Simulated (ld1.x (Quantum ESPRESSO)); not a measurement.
# Pseudopotential generation for Mn: TM semilocal, PBEsol, scalar-relativistic.

- Element: Mn (Z = 25)
- Generator: ld1.x (Quantum ESPRESSO) 7.5
- Type: norm-conserving Troullier–Martins (semilocal form)
- Functional: PBEsol
- Relativity: scalar-relativistic
- Frozen core: [Ne]
- Valence charge: 15
- Reference configuration: 3s2 3p6 3d5 4s1 4p1
- Partial waves: 3p (bound): rc 0.75 bohr; 3d (bound): rc 1.30 bohr; 3s (bound): rc 1.15 bohr
- Local potential: the s channel
- Core correction: Bessel-smoothed model core inside 0.60 bohr

Occupied shells without a wave of their own: 4p, 4s. They enter only through the test configuration that unscreens the potential, and ld1.x also counts them in the model core charge.

All-electron outer shells of the reference configuration (PBEsol, scalar-relativistic, ld1.x):

| shell | level (eV) | outermost node (bohr) | outermost maximum (bohr) |
| --- | --- | --- | --- |
| 2s | -744.65 | 0.08 | 0.23 |
| 2p | -631.30 | – | 0.19 |
| 3s | -87.27 | 0.34 | 0.74 |
| 3p | -56.11 | 0.31 | 0.75 |
| 3d | -8.35 | – | 0.76 |
| 4s | -6.10 | 1.05 | 2.47 |
| 4p | -2.12 | 1.16 | 3.30 |

**Question.** Estimate the cutoffs (Ry, on a coarse ladder) from which the occupation-weighted sum of valence levels, in a spherical-Bessel basis at the reference potential, stays within 10 and 1 mRy of its value at 400 Ry.

**Answer.** 140 Ry and 260 Ry.

**Question.** Tests: 3s2 3p6 3d5 4s2 4p0; 3s2 3p6 3d5 4s1 4p0; 3s2 3p6 3d5 4s0 4p0; 3s2 3p6 3d6 4s0 4p0; 3s2 3p6 3d5.5 4s1.5 4p0; 3s2 3p6 3d5 4s0 4p1; 3s2 3p5 3d5 4s2 4p0. Which has the largest error in its energy relative to the reference configuration, and how large is it?

**Answer.** 3s2 3p6 3d5 4s0 4p0, with -1234 meV (all-electron minus pseudo) on +20.06 eV.

ld1.x takes every shell without a wave as core, so the model core holds the 4p, 4s electrons as well and exchange and correlation see them twice. This cancels in the reference configuration, but the file is broken for other ones, and its errors say nothing about a proper core correction.

Timing: the calculation behind this needed 1.1 s of wall time on one thread (processor not recorded).
